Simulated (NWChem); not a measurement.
```csv
,SMILES,formula,geometry optimised at
A,N=c1occo1,C3H3NO2,B3LYP/6-31G* (spherical d)
B,N1=CC=N[SiH]1F,C2H3FN2Si,B3LYP/6-31G* (spherical d)
C,C1=NC=N[SiH2]1,C2H4N2Si,PBE0/def2-SVP
D,N#C/N=C\[SiH2]F,C2H3FN2Si,B3LYP/6-31G* (spherical d)
```

**Question.** Rank by dipole moment, lowest first, as NWChem gives it at Hartree-Fock/def2-TZVP. Flexible species stand in one conformer each, which need not be the lowest.

**Answer.** C (2.14 D), B (3.01 D), D (3.62 D), A (4.12 D)
